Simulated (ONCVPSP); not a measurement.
## Building the ONCV potential for Sc (Z = 21) (PBE, scalar-relativistic).

```json
{"Element": "Sc (Z = 21)", "Generator": "ONCVPSP 4.0.1", "Type": "optimised norm-conserving Vanderbilt (ONCV)", "Functional": "PBE", "Relativity": "scalar-relativistic", "Frozen core": "[Ne]", "Valence charge": "11", "Reference configuration": "3s2 3p6 3d2 4s1", "Partial waves": "3s+4s: rc 2.10 bohr, ncon 3, nbas 6, qcut 5.5 1/bohr, 2 projectors; 3p: rc 1.70 bohr, ncon 5, nbas 10, qcut 10.1 1/bohr, 2 projectors, debl 0.6 Ha; 3d: rc 2.55 bohr, ncon 4, nbas 8, qcut 6 1/bohr, 2 projectors, debl 3.8 Ha", "Local potential": "polynomial inside 1.35 bohr (lpopt 1, dvloc0 -1 Ha)", "Core correction": "Teter function, parameters optimised by the program"}
```

In the p channel the program set the typed energies aside and used -1.135, 0.250 Ha.

(1) Estimate the cutoffs (Ha) at which the residual kinetic energy of the hardest occupied pseudo-wave falls to 1 and 0.1 mHa per electron.

(2) What does a ghost test show?

(3) Which valence shell sets the plane-wave cutoff?

Results:

(1) 16 Ha and 28 Ha.

(2) No bound ghost flagged; no localised positive-energy state flagged.

(3) 3p: 16 Ha for 1 mHa per electron, against 13 Ha for 3d.

Its largest configuration-test error is +45 meV (3s2 3p6 3d1 4s1). 3 of 4 tests not solved or not reliable.

Time and hardware: the ONCVPSP run behind this took 4.9 s (wall time) on one thread (processor not recorded).
